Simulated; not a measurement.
Ionisation of the curium ion Cm3+, [Rn] 5f7, to [Rn] 5f6 as the strength of local exchange is varied. Method: non-relativistic Kohn-Sham, Slater X-alpha exchange (alpha = 2/3 is LDA exchange), no correlation, spin-polarised, spherical densities, point nucleus; open shells are filled with parallel spins first (spin-orbit coupling, left out, can overturn this in heavy ions); relativity is left out, which matters for an element this heavy; computed with a radial shooting solver on a logarithmic mesh with Libxc functionals.

alpha,E(Cm3+) (hartree),exchange (hartree),IE (eV),-e of the level emptied (eV),<r> of it (bohr)
0.555,-28300.7278,-369.9362,42.651,34.788 (5f),1.124
0.611,-28338.0797,-407.8087,44.432,36.479 (5f),1.113
0.641,-28358.1102,-428.1385,45.399,37.400 (5f),1.107
0.667,-28375.4816,-445.7807,46.246,38.206 (5f),1.102
0.84,-28491.3420,-563.7138,52.049,43.753 (5f),1.070
0.893,-28526.9319,-600.0328,53.886,45.515 (5f),1.061
0.999,-28598.2455,-672.9366,57.641,49.126 (5f),1.044

NIST Atomic Spectra Database: 37.7 +/- 0.4 eV (semi-empirical). The central value is not met in this range of alpha. Relativity is left out here, which matters for elements this heavy. Open shells are spherical and high-spin; term and fine-structure splittings are not resolved.

Run times: 14 timed runs behind this needed 0.25 to 0.29 s of wall time each (median 0.27 s), on one thread (processor not recorded).
